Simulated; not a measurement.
O3+, configuration [He] 2s2 2p1. Method: non-relativistic Kohn-Sham, PBEsol, spin-polarised, spherical densities, point nucleus; open shells are filled with parallel spins first; computed with a radial shooting solver on a logarithmic mesh with Libxc functionals.

Local quantities along the radius. ELF = 1/(1 + alpha^2) is the electron localisation function; alpha = (tau - tau_W)/tau_unif compares the Pauli kinetic energy density with that of the uniform gas (summed over spins); 4 pi r^2 rho is in e/bohr; s = |grad rho|/(2 (3 pi^2)^(1/3) rho^(4/3)) is the reduced gradient; -r V(r) is the screened charge that the Kohn-Sham potential of spin up presents (atomic units).

r (bohr)    ELF     alpha  4 pi r^2 rho       s  -r V(r)
0.01143   1.000  0.001469        0.4345  0.4032    7.866
0.01397   1.000  0.001554        0.6225  0.4085    7.833
0.01706   1.000  0.001665        0.8839  0.4151    7.791
0.02083   1.000  0.001814         1.241  0.4233    7.741
0.02545   1.000  0.002016         1.720  0.4335    7.679
0.03108   1.000  0.002298         2.345  0.4463    7.604
0.03796   1.000  0.002701         3.135  0.4623    7.512
0.04637   1.000  0.003301         4.091  0.4826    7.403
0.05618   1.000  0.004187         5.138  0.5074    7.279
0.06862   1.000  0.005683         6.292  0.5405    7.128
0.08382   1.000  0.008297         7.382  0.5838    6.954
0.1024    1.000   0.01323         8.219  0.6411    6.758
0.125     0.999   0.02347         8.591  0.7182    6.541
0.1527    0.998   0.04719         8.321  0.8234    6.306
0.1865    0.988    0.1094         7.363  0.9672    6.056
0.2278    0.920    0.2942         5.879   1.155    5.790
0.2783    0.565    0.8780         4.252   1.352    5.511
0.3399    0.150     2.385         2.961   1.372    5.219
0.4151    0.069     3.672         2.361  0.9282    4.912
0.5071    0.165     2.250         2.474  0.4297    4.721
0.6193    0.577    0.8570         2.952  0.3638    4.512
0.7564    0.863    0.3980         3.264  0.5248    4.297
0.9239    0.926    0.2826         3.029  0.7715    4.086
1.128     0.927    0.2806         2.257   1.121    3.883
1.378     0.886    0.3587         1.305   1.678    3.681
1.684     0.747    0.5823        0.5648   2.668    3.494
2.056     0.401     1.222        0.1751   4.639    3.397
2.511     0.078     3.436       0.03653   9.130    3.324
3.068     0.005     13.57      0.004718   20.94    3.200

On this mesh the ELF has minima near r = 0.42 bohr, which separate the shells, and maxima near 1.0 (0.93).

Cost: the calculation behind this needed 0.1 s on one thread (processor not recorded).
